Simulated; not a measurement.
The numbers below are computed, except where a source is named.
Species: Pt6+. Configuration: [Xe] 4f14 5d3 6p1 (not the ground configuration). Level of theory: scalar-relativistic Kohn-Sham, r2SCAN, spin-polarised, spherical densities, finite nucleus; open shells are filled with parallel spins first (spin-orbit coupling, left out, can overturn this in heavy ions); meta-GGA in the generalised Kohn-Sham scheme; Fermi nuclear charge, rms radius 5.427 fm (a radial shooting solver on a logarithmic mesh with Libxc functionals).

X-ray form factor f0, the Fourier transform of the density (f0(0) = 72):

sin(theta)/lambda (1/angstrom),f0 (electrons)
0.05,71.446
0.1,69.877
0.15,67.534
0.2,64.697
0.25,61.610
0.3,58.444
0.4,52.262
0.5,46.631
0.6,41.719
0.8,33.844
1,27.835
1.25,22.289
1.5,18.584
2,14.524

Run time: the calculation behind this took 0.33 s of wall time on one thread (processor not recorded).
